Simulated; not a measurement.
The mercury ion Hg+, configuration [Xe] 4f14 5d10 6s1.

Method: scalar-relativistic Kohn-Sham, PBE, spin-polarised, spherical densities, finite nucleus; open shells are filled with parallel spins first (spin-orbit coupling, left out, can overturn this in heavy ions); Fermi nuclear charge, rms radius 5.4648 fm; computed with a radial shooting solver on a logarithmic mesh with Libxc functionals.

Energy parts (hartree):
| part | energy |
|---|---|
| total | -19617.5895 |
| kinetic | 22008.2551 |
| electron-nucleus | -48834.5979 |
| Hartree | 7578.7780 |
| exchange-correlation | -370.0247 |

Orbitals (lengths in bohr, moments of r in powers of bohr; <r^-3> diverges for s and p1/2; r(max) is where P^2 peaks):
orbital,occ.,eigenvalue (hartree),<r^-3>,<r^4>,r(max),<r^2>
1s up,1,-3055.515,-,3.995e-07,0.01023,0.0003809
1s down,1,-3055.514,-,3.995e-07,0.01023,0.0003809
2s up,1,-541.8497,-,0.00005825,0.05915,0.005797
2s down,1,-541.8496,-,0.00005825,0.05915,0.005797
2p up,3,-467.4627,26780,0.00004760,0.04906,0.004898
2p down,3,-467.4625,26780,0.00004760,0.04906,0.004898
3s up,1,-128.8379,-,0.002100,0.1668,0.03734
3s down,1,-128.8375,-,0.002100,0.1668,0.03734
3p up,3,-107.3332,6155,0.002319,0.1664,0.03848
3p down,3,-107.3329,6155,0.002319,0.1664,0.03848
3d up,5,-84.66276,759.0,0.001782,0.1355,0.03187
3d down,5,-84.66249,759.0,0.001782,0.1355,0.03187
4s up,1,-28.58471,-,0.04667,0.3757,0.1799
4s down,1,-28.58416,-,0.04667,0.3757,0.1799
4p up,3,-21.53117,1492,0.06249,0.3958,0.2057
4p down,3,-21.53051,1492,0.06248,0.3958,0.2057
4d up,5,-13.14854,161.5,0.08567,0.4028,0.2327
4d down,5,-13.14775,161.5,0.08567,0.4028,0.2327
4f up,7,-3.85610,31.71,0.1598,0.3666,0.2811
4f down,7,-3.85522,31.72,0.1597,0.3666,0.2810
5s up,1,-4.67294,-,1.209,0.8277,0.9129
5s down,1,-4.67202,-,1.206,0.8278,0.9122
5p up,3,-2.77954,258.9,2.268,0.9284,1.224
5p down,3,-2.77751,259.3,2.247,0.9284,1.220
5d up,5,-0.69767,15.56,12.39,1.164,2.581
5d down,5,-0.68565,15.88,11.83,1.160,2.527
6s up,1,-0.55442,-,78.85,2.144,7.117
6s down,0,-0.52392,-,80.05,2.136,7.156

The highest occupied level is 6s up at -15.086 eV. The spin density at the nucleus is 185.6 e/bohr^3 (1s 0.6, 2s 0.2, 3s 0.1, 4s -0.1, 5s 0.1, 6s 184.7).

Run on one thread of a shared host, so times are rough (Arm Neoverse V2): 0.27 s of CPU time, 0.27 s wall, 15 iterations on 2360 mesh points.
